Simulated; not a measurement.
H2Zn (SMILES [ZnH2]), singlet, geometry from GFN2-xTB (such geometries of metal compounds can be far from the true shape); PBE/6-31G* run with an electronic-structure code.

Starting point, a job that works:

Here is a job for the program.
Input:
```yaml
crystal:
  periodic: [false, false, false]
  atoms:
    - {symbol: Zn, position_ang: [0.00000000, 0.00000000, 0.00000000]}
    - {symbol: H, position_ang: [-0.00000000, -0.00000000, -1.49925704]}
    - {symbol: H, position_ang: [0.00000000, 0.00000000, 1.49925704]}
basis:
  gaussian:
    orbitals: 6-31G*
hamiltonian:
  xc: pbe
```

It converges to -1779.92868 Eh.

Edit:
```diff
   xc: pbe
+total_charge: 0.5
```

**Question.** Predict the outcome of the edited job.

**Answer.** The charge isn't a whole number. The program stops before any SCF cycle: `Error: invalid value for 'total_charge': a molecule in open space takes a whole number`.

Edit:
```diff
 crystal:
-  periodic: [false, false, false]
+  periodic: [true, true, true]
   atoms:
```

**Question.** What does the program do after this edit?

**Answer.** periodic was left true beside a Gaussian basis. The program stops before any SCF cycle: `Error: YAML parse error: error: line 2 column 3: crystal: missing field 'lattice' (a structure is typed as 'lattice' and 'atoms', a molecule's as 'atoms' in Å alone, or read from a run's directory, 'checkpoint')`.

Edit:
```diff
   atoms:
-    - {symbol: Zn, position_ang: [0.00000000, 0.00000000, 0.00000000]}
+    - {symbol: Zn, position: [0.00000000, 0.00000000, 0.00000000]}
```

**Question.** What happens when this is run?

**Answer.** position was typed without its unit. The program stops before any SCF cycle: `Error: invalid value for 'crystal.atoms': an atom of a molecule in open space has symbol and position_ang alone`.

Edit:
Input:
```diff
-    - {symbol: H, position_ang: [-0.00000000, -0.00000000, -1.49925704]}
-    - {symbol: H, position_ang: [0.00000000, 0.00000000, 1.49925704]}
+    - {symbol: H, position_ang: [-0.00000000, -0.00000000, -2.83318520]}
+    - {symbol: H, position_ang: [0.00000000, 0.00000000, 2.83318520]}
 basis:
```

**Question.** What happens when this is run?

**Answer.** Coordinates in bohr were typed under position_ang. The run ends without an error, but with the wrong result: -1779.75040 Eh against -1779.92868 Eh for the correct input (111.9 kcal/mol).
